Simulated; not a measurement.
Gas-phase electronic energies from the program, PBE0-D4/def2-TZVP geometries. CCSD(T)/CBS adds triple-zeta CCSD(T) − MP2 to the extrapolated MP2 energy (def2 sets, frozen cores). Functionals use def2-TZVPP. One conformer a species, not always the lowest. Close contacts that the SMILES don't draw, and that count in the energies: H···Al 2.01 Å in `[AlH2][S][AlH][SiH3]`.

Reaction (ligand exchange at the Al–S bond): `[AlH2][S][AlH][SiH3]` + `BBO` → `BB[O][AlH2]` + `[SiH3][AlH][SH]`

| level | ΔE (eV) |
| --- | --- |
| B2PLYP | -0.25 |
| HF/def2-QZVPP | -0.49 |

Question: What does CCSD(T)/CBS give? (An estimate is asked.)

Answer: Computed: -0.08 eV. The listed levels differ from it by -0.17, -0.41 eV.

Largest T1 diagnostic among the species: 0.014.

At CCSD(T), def2-SVP lies −0.08 eV from the extrapolated value and def2-TZVPP −0.03 eV. From BLYP to BHLYP (50 % exact exchange), in def2-TZVPP and without D4, ΔE moves by +0.04 eV.

CCSD(T)/CBS has its own doubt, a few kJ/mol and more with outer-core shells, so smaller differences from it don't rank the levels.

Wall times of runs on species here (7 to 10 atoms): CCSD(T)/def2-SVP single point (4 runs), 0.75 to 4.2 s each; PBE0-D4/def2-TZVP vibrational analysis (4 runs), 35 s to 4.4 min each. They ran on 2 threads of Arm Neoverse V1 or Arm Neoverse V2. The hosts were shared with other jobs. The program was a development build.
